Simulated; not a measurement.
`[SiH3][O][Zn][Cl]` + H₂O → `[OH][Zn][O][SiH3]` + HCl at 298.15 K and 1 bar (formal hydrolysis of a Zn–Cl bond).

Calculated with an electronic-structure code (gas phase, PBE0-D4/def2-TZVP geometries, no zero-point term in ΔE). CCSD(T)/CBS is the MP2 limit (def2-TZVPP, def2-QZVPP) plus CCSD(T) − MP2 in def2-TZVPP, frozen cores. This one scheme is used for every species. Scalar relativity is left out up to krypton. One conformer a species, not always the lowest.

```
            species  CCSD(T)/CBS energy (Eh)  H − E (kJ/mol)  S (J/(mol·K))
`[SiH3][O][Zn][Cl]`              -2604.33020            99.8          363.4
                H₂O                -76.37941            66.4          188.7
`[OH][Zn][O][SiH3]`              -2220.29116           131.8          372.4
                HCl               -460.38127            26.6          186.8
```

H − E and S are ideal-gas, rigid-rotor, harmonic terms from PBE0-D4/def2-TZVP, for one conformer and one mirror image of each species. 1 Eh = 2625.50 kJ/mol, R = 8.31446 J/(mol·K).

Task: By hand: ΔE, ΔH, ΔS and ΔG.

Result: ΔE = (-2220.29116) + (-460.38127) − (-2604.33020) − (-76.37941) = 0.03718 Eh = 97.6 kJ/mol. Δ(H − E) = 131.8 + 26.6 − 99.8 − 66.4 = -7.8, so ΔH = 89.8 kJ/mol. ΔS = 372.4 + 186.8 − 363.4 − 188.7 = 7.1 J/(mol·K). ΔG = 89.8 − 298.15 × (7.1)/1000 = 87.7 kJ/mol.

Task: By hand: the equilibrium constant, and the temperature at which ΔG would vanish if ΔH and ΔS stayed fixed.

Result: log₁₀ K = −ΔG/(RT ln 10) = -15.4. ΔG = 0 at ΔH/ΔS = 12648 K, far beyond where these terms or the molecules hold.

The number of gas molecules stays the same, so ΔS is small and ΔH decides. A doubt of 5 kJ/mol in ΔE shifts log₁₀ K by 0.9 here. Other conformers and mirror images would add mixing entropy, several J/(mol·K) or more a flexible species. Modes under 60 cm⁻¹, often nearly free rotors, make the harmonic entropy too high. These are equilibria of isolated gas molecules and say nothing of rates. Largest T1 diagnostic: 0.016 (customary marks: 0.02 for closed shells, 0.045 for open ones).

Wall times of runs on species here (2 to 8 atoms): CCSD(T)/def2-TZVPP single point (2 runs), 0.25 to 0.3 s each on 2 threads; PBE0-D4/def2-TZVPP single point (4 runs), 0.2 to 3.1 s each on 2 to 4 threads; CCSD(T)/def2-QZVPP single point (2 runs), 0.95 to 1.4 s each on 2 threads; PBE0-D4/def2-TZVP relaxation (4 runs), 0.65 to 67 s each on 2 to 4 threads; PBE0-D4/def2-TZVP vibrational analysis (4 runs), 0.8 to 87 s each on 2 to 4 threads. They ran on Arm Neoverse V1 or Arm Neoverse V2 (where recorded). Some hosts were shared, and the program was a development build.
